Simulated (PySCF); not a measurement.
Compounds:

A. `CO[Si](F)(OC)C1CC1`
B. `InChI=1S/C7H8ClO2P/c1-11(9,10)7-4-2-6(8)3-5-7/h2-5H,1H3,(H,9,10)`
C. SMILES O=P1(P)C=CCC=C1
D. SMILES Cc1cocc1C(F)(F)F

Spectrum 1. ¹H NMR (400 MHz, computed): δ 7.97 (m, 2H), 7.68 (m, 2H), 2.67 (br s, 1H), 1.50 (m, 3H). ¹³C{¹H} NMR (computed): δ 150.1 (C), 139.2 (C), 137.2 (CH), 134.4 (CH), 21.5 (CH3).

Spectrum 2. ¹H NMR (400 MHz, computed): δ 6.88 (m, 2H), 6.81 (m, 2H), 3.07 (m, 1H), 2.42 (m, 2H), 2.42 (m, 1H). ¹³C{¹H} NMR (computed): δ 147.9 (CH), 142.6 (CH), 32.9 (CH2).

Spectrum 3. ¹H NMR (400 MHz, computed): δ 7.81 (m, 1H), 7.36 (m, 1H), 2.42 (s, 3H). ¹³C{¹H} NMR (computed): δ 148.4 (CH), 145.5 (CH), 132.6 (C), 128.5 (C), 126.7 (C), 10.3 (CH3).

Spectrum 4. ¹H NMR (400 MHz, computed): δ 3.95 (s, 6H), 0.47 (m, 2H), 0.31 (m, 2H), -0.54 (m, 1H). ¹³C{¹H} NMR (computed): δ 53.2 (CH3), 1.2 (CH2), -6.3 (CH).

- GIAO PBE0/pcSseg-1 shieldings
- structure optimised with GFN2-xTB
- run in PySCF 2.14
- averaged over atoms made equivalent by symmetry, fast rotation or ring inversion, non-relativistic, in vacuum, single conformer

δ = σ(ref) − σ, references computed at the same level: TMS for ¹H (σ = 31.72 ppm) and ¹³C (σ = 186.93 ppm). Splittings of carbon signals by F and P are missing where no couplings were computed. Where no couplings were computed, multiplicities follow the n + 1 count of equivalent neighbours, and m marks all less simple cases (inequivalent or close neighbours, rings, F or P nearby). Shifts are as computed. Against solution values, carbons near 30 ppm lie about +3 ppm off and those near 130 ppm about +5 ppm; carbons on Cl a further +6 ppm. Of 1211 compounds with measured shifts, 218 miss one by over three times the rms of a fit or turn the order of signals round; such compounds aren't used in these exercises. Carbons bonded to Cl come out too deshielded. OH and NH positions are gas-phase values without hydrogen bonding to other molecules.

**Question.** Match each spectrum to its structure.

**Answer.** 1–B, 2–C, 3–D, 4–A.

- Spectrum 1 (B): 5 ¹³C signals; δC 137.2 is an aromatic CH; δC 134.4 is an aromatic CH.
- Spectrum 2 (C): 3 ¹³C signals; δC 147.9 is an alkene CH; δC 142.6 is an alkene CH.
- Spectrum 3 (D): 6 ¹³C signals; δC 132.6 is a CF3 carbon; δC 10.3 is a methyl carbon on an aromatic ring.
- Spectrum 4 (A): 3 ¹³C signals; δC 53.2 is a methyl carbon bonded to O; δC 1.2 is a three-membered-ring carbon.

Time and hardware: 4 timed runs behind this (PBE0/pcSseg-1 NMR shielding; inputs of 15 to 20 atoms) took 50 s to 2.5 min of wall time each, on one thread of Arm Neoverse V1 (where recorded). Some hosts were shared with other jobs.
